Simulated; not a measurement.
The numbers below are computed, except where a source is named.
Species: Po. Configuration: [Hg] 6p4. Level of theory: Dirac Kohn-Sham, PBE, spin-unpolarised, spherical densities, finite nucleus; open shells fill j = l - 1/2 first; Fermi nuclear charge, rms radius 5.5628 fm (a radial shooting solver on a logarithmic mesh with Libxc functionals).

Radial electron density D(r) = 4 pi r^2 rho(r):

r (bohr),D(r) (e/bohr)
0.003253,63.50
0.004444,85.15
0.006071,106.4
0.008228,121.0
0.01124,124.3
0.01523,116.5
0.02081,110.0
0.02843,122.6
0.03853,149.5
0.05264,156.8
0.07135,133.6
0.09747,130.9
0.1332,150.7
0.1805,117.5
0.2465,86.97
0.3341,102.7
0.4565,73.31
0.6236,35.69
0.8452,26.89
1.155,16.64
1.565,7.809
2.138,3.982
2.921,1.899
3.958,0.6365
5.407,0.1245
7.329,0.01339
10.01,0.0005382

D(r) has 4 maxima, at r = 0.0104, 0.0478, 0.133, 0.340 bohr, and minima at 0.0205, 0.0851, 0.241 bohr, inside which lie 2.03, 11.02, 30.08 electrons.

Timing: the run behind this took 0.16 s of wall time on one thread (processor not recorded).
